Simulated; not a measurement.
Species: Bh1.5+. Configuration: [Rn] 5f14 6d2 7s2 7p1.5 (fractional occupations, a model configuration). Calculated with a radial shooting solver on a logarithmic mesh with Libxc functionals: scalar-relativistic Kohn-Sham, PBEsol, spin-unpolarised, spherical densities, finite nucleus; Fermi nuclear charge, rms radius 5.97 fm (estimated from 0.836 A^(1/3) + 0.57 fm).

Normalised radial functions P(r) = r R(r), r in bohr:

```
   r/bohr * 7s, o 7p (the largest magnitude, 0.723, reaches the edge; | marks zero, & curves that meet)
 0.002306                             o *
 0.003176                             o  *
 0.004373                             |o*
 0.005975                             |o*
 0.008228                             |&
  0.01133                             * o
   0.0156                           * | o
  0.02149                          *  |  o
  0.02959                         *   |  o
  0.04043                           * |o
  0.05568                            o| *
  0.07667                          o  |    *
   0.1056                          o  |  *
   0.1454                          *  |o
   0.1987                      *      |    o
   0.2736                             *  o
   0.3767                        o    |        *
   0.5188                      o      |   *
   0.7145                  *          |  o
   0.9761                 *           |           o
    1.344                             |     *o
    1.851                    o        |                        *
    2.549       o                     |                          *
    3.511      o                      |               *
    4.796                o            |    *
    6.605                         o   |*
    9.096                            o*
```

7s: eigenvalue -22.223 eV, 6 radial nodes at r = 0.0113, 0.0488, 0.126, 0.273, 0.561, 1.24 bohr, <r> = 2.51 bohr, 90 % of the charge inside 3.58 bohr. 7p: eigenvalue -12.422 eV, 5 radial nodes at r = 0.0484, 0.137, 0.306, 0.653, 1.56 bohr, <r> = 3.38 bohr, 90 % of the charge inside 4.85 bohr.

The run behind this needed 0.27 s (wall time) on one thread (processor not recorded).
